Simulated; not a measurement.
CF, charge +1, singlet, at a GFN2-xTB geometry (a state made from the parent by changing its charge), atoms displaced at random by about 0.03 Å a coordinate; PBE0/6-31G, gradient.

Here is a job for the program.
Input:
```yaml
crystal:
  periodic: [false, false, false]
  atoms:
    - {symbol: C, position_ang: [-0.00799369, -0.05365573, -0.66842603]}
    - {symbol: F, position_ang: [-0.05221074, -0.01364927, 0.43300170]}
basis:
  gaussian:
    orbitals: 6-31G
hamiltonian:
  xc: pbe0
total_charge: 1
output: {forces: true}
```

Output, abridged:

```
Functional definition: PBE0
202 factors; integrals over basis functions are off by at most 1.7e-4 eV
mean field evaluation 1: about -3727.0035 eV, gradient 6.7e1 eV
mean field evaluation 2: about -3696.4588 eV, gradient 1.6e2 eV
mean field evaluation 4: about -3733.6695 eV, gradient 1.5e0 eV
mean field evaluation 8: about -3733.6702 eV, gradient 1.4e-3 eV
a density is far from that of the atoms, so the factors are made again for it
223 factors; integrals over basis functions are off by at most 5.9e-5 eV
mean field evaluation 16: about -3733.6702 eV, gradient 3.8e-6 eV
mean field -3733.67020223 eV, -137.2098491593 hartree, gradient 4.2e-6 eV, S^2 0.000000; 0 other end points of the search recorded, 0 dependent functions left out
the calculation of the forces begins
reference -3733.67021087 eV, -137.2098494770 hartree; 7, 7 occupied and 11, 11 virtual orbitals, 223 factors
Total energy: -3733.67021087 eV, -137.2098494770 hartree
Atom 0 at    -0.007994    -0.053656    -0.668426 Å, force     0.421551    -0.381409   -10.500659 eV/Å
Atom 1 at    -0.052211    -0.013649     0.433002 Å, force    -0.421551     0.381409    10.500659 eV/Å
Dipole moment:     0.007323    -0.006626    -0.182411 e Å
```
